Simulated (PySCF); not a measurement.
**Removing the step error of a finite difference**

System: C$_{2}$H$_{7}$Al, singlet, geometry from GFN2-xTB (such geometries of metal compounds can be far from the true shape), atoms displaced at random by about 0.08 Å a coordinate. Level: PBE/STO-3G, gradient (PySCF). Sums are taken with unrounded values, so a last digit can differ.

Central differences of the energy along y of atom 7 gave a gradient component of -0.025131 Eh/bohr at step 0.05 and -0.025676 Eh/bohr at step 0.2 (atomic units).

Task: Extrapolate to zero step.

Result: The leading error of a symmetric difference goes as h², so A(h) = A0 + c h². Then c = (-0.025676 - (-0.025131))/(0.2² - 0.05²) = -0.0145 (atomic units) and A0 = -0.025131 - c × 0.05² = -0.025095 Eh/bohr. The analytic value from the same program and level (with grid response) is -0.025093 Eh/bohr: the smaller step missed it by -0.000038, the extrapolation by -0.000002.
